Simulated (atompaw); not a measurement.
## Pseudopotential generation for Ru: PAW (atompaw), PBEsol, scalar-relativistic.

The input file (atompaw 4.2.0.5):

```
Ru 44
GGA-PBESOL scalarrelativistic loggrid 1500 logderivrange -5 5 251
5 5 4 0 0 0
5 0 0.75
5 1 0.25
4 2 7
0 0 0
c
c
c
c
v
c
c
v
v
c
v
2
2.75 2.25 2.35 1.95
y
0.35
n
n
y
-0.05
n
custom polynom2 7 10 vanderbiltortho sinc
bessel
2.75
2.75
2.00
1.65
1.70
2.75
PWSCFOUT
UPFDX 0.0125d0 UPFXMIN -7.d0 UPFZMESH 44.d0
END
```

Command:

```bash
atompaw < Ru.input > Ru.log
```

The program printed (summary file):

```
Completed calculations for Ru (AE)

 Exchange-correlation type: GGA, Perdew-Burke-Ernzerhof modified (PBEsol)

 Radial integration grid is logarithmic
 r0 =   1.9588811E-04 h =   8.6190767E-03   n =      1500 rmax =   8.0000000E+01

 Scalar relativistic calculation

 AEatom converged in  35 iterations
   nz     =  44.00
   delta  =       1.462839865462E-15

 All Electron Orbital energies:
  n  l      occupancy      energy
  1  0      2.0000000E+00 -1.6114537E+03
  2  0      2.0000000E+00 -2.3173503E+02
  3  0      2.0000000E+00 -4.0814694E+01
  4  0      2.0000000E+00 -5.6412283E+00
  5  0      7.5000000E-01 -3.3605701E-01
  2  1      6.0000000E+00 -2.0758823E+02
  3  1      6.0000000E+00 -3.2881094E+01
  4  1      6.0000000E+00 -3.4413458E+00
  5  1      2.5000000E-01 -8.1712512E-02
  3  2      1.0000000E+01 -2.0105545E+01
  4  2      7.0000000E+00 -4.1467977E-01

 Total energy
   Total                    :    -9056.80447224130330

 ---
 Completed calculations for Ru (SC)

 Exchange-correlation type: GGA, Perdew-Burke-Ernzerhof modified (PBEsol)

 Radial integration grid is logarithmic
 r0 =   1.9588811E-04 h =   8.6190767E-03   n =      1500 rmax =   8.0000000E+01

 Scalar relativistic calculation

 SCatom converged in   4 iterations
   nz     =  44.00
   delta  =       5.438264097857E-17

 Valence Electron Orbital energies:
  n  l      occupancy      energy
   5  0      7.5000000E-01 -3.3605701E-01
   4  1      6.0000000E+00 -3.4413458E+00
   5  1      2.5000000E-01 -8.1712512E-02
   4  2      7.0000000E+00 -4.1467977E-01

 Total energy
   Total                    :    -9056.80447224147611
   Valence                  :     -376.85377002843234

 PAW parameters:
       lmax =            2
         rc =    2.7508195126961756
        irc =         1109
   rc_shape =    2.2561154199941011
    rc_vloc =    2.3554776710763057
    rc_core =    1.9654602213801580
   Vloc: truncated form - Vps(r)=A.sin(qr)/r for r<rc
   Projector type: improved polynomial pseudization + Vanderbilt ortho.
   Sinc^2 compensation charge shape zeroed at   2.2561E+00

 Number of basis functions     6
 No.   n  nodes  l      Energy         Cp coeff         Occ
  1    5    4    0   -0.3360570E+00  0.2162828E+03  0.7500000E+00
  2  999    5    0    0.3500000E+00  0.2780343E+02  0.0000000E+00
  3    4    2    1   -0.3441346E+01 -0.9379611E+00  0.6000000E+01
  4    5    3    1   -0.8171251E-01 -0.4217835E+02  0.2500000E+00
  5    4    1    2   -0.4146798E+00 -0.9436772E+00  0.7000000E+01
  6  999    2    2   -0.5000000E-01 -0.1586871E+00  0.0000000E+00

 Eigenvalues of overlap operator (in the basis of projectors):
    1        3.48780395E-02
    2        3.49014669E-01
    3        2.67165022E+00
    4        9.33718248E+01
    5        3.35407515E+02
    6        1.02807013E+03

 Orbital leakage outside PAW augmentation regions
   orb  is_core?  %out_of_sphere
   1 0    T           0.00
   2 0    T           0.00
   3 0    T           0.00
   4 0    T           0.05
   5 0    F          63.81
   2 1    T           0.00
   3 1    T           0.00
   4 1    F           0.27
   5 1    F          89.43
   3 2    T           0.00
   4 2    F          10.51

 Summary of PAW energies
   Total valence energy     :   -376.85377169723739
   Smooth energy            :     46.76819281731677
   One center               :   -423.62196451455418
   Smooth kinetic           :     33.83602699523778
   Vloc energy              :     14.70157035149756
   Smooth exch-corr         :     -9.97178296821778
   One-center xc            :   -252.04806023383480
```

The run took about 6.9 s on one core of a shared server CPU.
